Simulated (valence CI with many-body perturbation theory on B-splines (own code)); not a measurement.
# Mc102+: electric-dipole lines

Calculated by valence CI with perturbative core correlation (CI+MBPT): three valence electrons over a frozen Dirac-Fock core [Ne], radial functions for each j: 11 s, 11 p, 9 d, 7 f, 5 g, 2 h, 1 i, with the one-electron correlation potential Σ1 (screened to all orders), the two-electron term Σ2, the three-electron term Σ3, Breit, model QED; selected single and double excitations, second order for the rest (own B-spline code, finite nucleus).

The last digits are not significant, and no measured levels were compared; by estimate large intervals hold to a few tenths of a per cent, small ones and those within an open d or f shell to about a per cent. The start configuration was taken from a lighter ion of the sequence.

Lines 1 to 50 of 239 in falling wavelength, among levels below 9099.3 eV, chosen from the strongest by gf and those to the six lowest levels. Wavelengths and rates use the calculated energies. Electric multipoles are in the length gauge, E1 and E2 with the static RPA response of the core. Weak lines are less certain than strong ones. Lines between different terms over intervals too small for the method are left out, as are lines whose strength nearly cancels. The highest levels of a list are the least certain.

Levels are named by their leading jj configuration (3d3/2^4 stands for four electrons in 3d with j = 3/2), which in mixed levels can hold well under half, so a name can repeat and another be missing. Letters in brackets count levels of one name in rising energy.

| λ vac (Å) | Upper | Lower | A (s⁻¹) | S (a.u.) |
| --- | --- | --- | --- | --- |
| 46.15 | (3s 3p1/2 3p3/2) J=3/2 [a] | (3s^2 3p3/2) J=3/2 | 3.62e+09 | 7.03e-04 |
| 41.11 | (3s 3p1/2 3p3/2) J=5/2 | (3s^2 3p3/2) J=3/2 | 3.65e+10 | 7.51e-03 |
| 41.00 | (3s 3p1/2 3d3/2) J=3/2 [a] | (3s 3p1/2 3p3/2) J=3/2 [b] | 1.60e+09 | 2.18e-04 |
| 40.92 | (3s 3p1/2 3d5/2) J=7/2 | (3s^2 3d5/2) J=5/2 | 4.86e+10 | 1.31e-02 |
| 37.65 | (3s 3p1/2 3p3/2) J=3/2 [b] | (3s^2 3p3/2) J=3/2 | 6.15e+10 | 6.48e-03 |
| 37.58 | (3s 3p1/2^2) J=1/2 | (3s^2 3p1/2) J=1/2 | 9.64e+10 | 5.05e-03 |
| 37.56 | (3s 3p1/2 3d3/2) J=3/2 [a] | (3s 3p1/2 3p3/2) J=5/2 | 6.50e+09 | 6.79e-04 |
| 36.69 | (3p1/2^2 3p3/2) J=3/2 | (3s 3p1/2 3p3/2) J=3/2 [b] | 8.80e+10 | 8.57e-03 |
| 36.46 | (3s 3p1/2 3d3/2) J=5/2 | (3s 3p1/2 3p3/2) J=3/2 [b] | 2.53e+10 | 3.63e-03 |
| 36.32 | (3p1/2^2 3d5/2) J=5/2 | (3s 3p1/2 3d5/2) J=3/2 | 6.80e+10 | 9.66e-03 |
| 35.91 | (3p1/2^2 3d5/2) J=5/2 | (3s 3p1/2 3d5/2) J=5/2 [b] | 7.40e+10 | 1.01e-02 |
| 35.84 | (3p1/2 3p3/2 3d3/2) J=5/2 [a] | (3p1/2 3p3/2^2) J=5/2 | 6.78e+10 | 9.25e-03 |
| 34.92 | (3s 3p1/2 3p3/2) J=1/2 | (3s^2 3p3/2) J=3/2 | 6.83e+10 | 2.87e-03 |
| 34.64 | (3p1/2 3p3/2 3d5/2) J=5/2 [b] | (3s 3p3/2 3d5/2) J=7/2 [a] | 7.73e+10 | 9.52e-03 |
| 34.62 | (3p1/2 3p3/2^2) J=3/2 | (3s 3p3/2^2) J=5/2 | 1.18e+11 | 9.65e-03 |
| 34.30 | (3p1/2 3p3/2 3d5/2) J=7/2 [a] | (3s 3p3/2 3d5/2) J=9/2 | 1.05e+11 | 1.67e-02 |
| 34.18 | (3p1/2^2 3d3/2) J=3/2 | (3s 3p1/2 3d3/2) J=5/2 | 1.56e+11 | 1.23e-02 |
| 34.15 | (3s 3p1/2 3d3/2) J=3/2 [a] | (3s 3p1/2 3p3/2) J=3/2 [a] | 2.57e+10 | 2.02e-03 |
| 34.13 | (3p1/2 3p3/2 3d3/2) J=5/2 [b] | (3s 3p3/2 3d3/2) J=7/2 | 1.14e+11 | 1.34e-02 |
| 33.95 | (3p1/2^2 3d5/2) J=5/2 | (3s 3p1/2 3d5/2) J=7/2 | 1.43e+11 | 1.66e-02 |
| 33.90 | (3p1/2^2 3p3/2) J=3/2 | (3s 3p1/2 3p3/2) J=5/2 | 1.35e+11 | 1.04e-02 |
| 33.76 | (3p1/2 3p3/2 3d5/2) J=9/2 | (3s 3p3/2 3d5/2) J=9/2 | 7.35e+10 | 1.40e-02 |
| 33.71 | (3s 3p1/2 3d3/2) J=5/2 | (3s 3p1/2 3p3/2) J=5/2 | 2.29e+10 | 2.59e-03 |
| 32.12 | (3p1/2 3d3/2 3d5/2) J=9/2 | (3p1/2 3p3/2 3d5/2) J=9/2 | 6.19e+10 | 1.01e-02 |
| 31.28 | (3s 3p1/2 3d3/2) J=1/2 | (3s 3p1/2 3p3/2) J=3/2 [b] | 3.20e+09 | 9.66e-05 |
| 31.10 | (3p1/2^2 3p3/2) J=3/2 | (3s 3p1/2 3p3/2) J=3/2 [a] | 1.85e+10 | 1.10e-03 |
| 29.45 | (3s 3p1/2 3d3/2) J=3/2 [b] | (3s 3p1/2 3p3/2) J=3/2 [b] | 2.21e+09 | 1.11e-04 |
| 29.37 | (3s^2 3d3/2) J=3/2 | (3s^2 3p3/2) J=3/2 | 1.35e+08 | 6.75e-06 |
| 27.63 | (3s 3p1/2 3d3/2) J=3/2 [b] | (3s 3p1/2 3p3/2) J=5/2 | 2.50e+10 | 1.04e-03 |
| 27.12 | (3s 3p1/2 3d3/2) J=1/2 | (3s 3p1/2 3p3/2) J=3/2 [a] | 1.30e+10 | 2.57e-04 |
| 25.74 | (3s 3p1/2 3d3/2) J=3/2 [b] | (3s 3p1/2 3p3/2) J=3/2 [a] | 1.05e+09 | 3.52e-05 |
| 13.54 | (3s 3p1/2 3d5/2) J=5/2 [b] | (3s^2 3d3/2) J=3/2 | 5.67e+11 | 4.16e-03 |
| 13.29 | (3p1/2^2 3d5/2) J=5/2 | (3s 3p1/2 3d3/2) J=3/2 [b] | 5.40e+11 | 3.75e-03 |
| 13.26 | (3p1/2 3p3/2 3d5/2) J=9/2 | (3s 3p3/2 3d3/2) J=7/2 | 3.80e+11 | 4.37e-03 |
| 13.06 | (3s 3p3/2 3d5/2) J=3/2 [a] | (3s 3p3/2^2) J=3/2 | 1.40e+12 | 6.14e-03 |
| 12.92 | (3s 3p1/2 3d5/2) J=5/2 [a] | (3s 3p1/2 3p3/2) J=3/2 [b] | 7.16e+08 | 4.57e-06 |
| 12.69 | (3s 3d3/2 3d5/2) J=3/2 [b] | (3s 3p3/2 3d3/2) J=1/2 [c] | 1.38e+12 | 5.59e-03 |
| 12.67 | (3s 3d3/2 3d5/2) J=7/2 [b] | (3s 3p3/2 3d3/2) J=5/2 [b] | 3.23e+12 | 2.60e-02 |
| 12.67 | (3s 3d3/2 3d5/2) J=5/2 [b] | (3s 3p3/2 3d3/2) J=5/2 [b] | 1.20e+12 | 7.22e-03 |
| 12.66 | (3p1/2 3d3/2 3d5/2) J=7/2 | (3p1/2 3p3/2 3d3/2) J=7/2 | 7.38e+11 | 5.92e-03 |
| 12.57 | (3s 3p1/2 3d5/2) J=3/2 | (3s 3p1/2 3p3/2) J=1/2 | 2.80e+12 | 1.10e-02 |
| 12.55 | (3s 3p1/2 3d5/2) J=5/2 [a] | (3s 3p1/2 3p3/2) J=5/2 | 1.07e+11 | 6.24e-04 |
| 12.54 | (3p1/2 3p3/2 3d5/2) J=3/2 [a] | (3p1/2 3p3/2^2) J=3/2 | 1.86e+12 | 7.23e-03 |
| 12.51 | (3s 3d3/2 3d5/2) J=1/2 | (3s 3p3/2 3d3/2) J=1/2 [c] | 3.12e+12 | 6.02e-03 |
| 12.47 | (3s 3d3/2 3d5/2) J=5/2 [b] | (3s 3p3/2 3d3/2) J=3/2 [b] | 1.94e+12 | 1.11e-02 |
| 12.43 | (3p1/2 3p3/2 3d5/2) J=1/2 | (3s 3p3/2 3d3/2) J=1/2 [b] | 1.82e+12 | 3.45e-03 |
| 12.42 | (3p1/2 3d3/2 3d5/2) J=5/2 | (3p1/2 3p3/2 3d3/2) J=3/2 [a] | 1.92e+12 | 1.09e-02 |
| 12.40 | (3s 3p3/2 3d5/2) J=1/2 | (3s 3p3/2^2) J=1/2 | 3.89e+12 | 7.32e-03 |
| 12.37 | (3p1/2 3d3/2 3d5/2) J=9/2 | (3p1/2 3p3/2 3d3/2) J=7/2 | 3.33e+12 | 3.11e-02 |
| 12.35 | (3p1/2 3d3/2 3d5/2) J=3/2 | (3p1/2 3p3/2 3d3/2) J=1/2 [a] | 1.25e+12 | 4.66e-03 |

The run behind this needed 91 s of wall time on one thread of Arm Neoverse V2. The host was shared, so the time is rough.
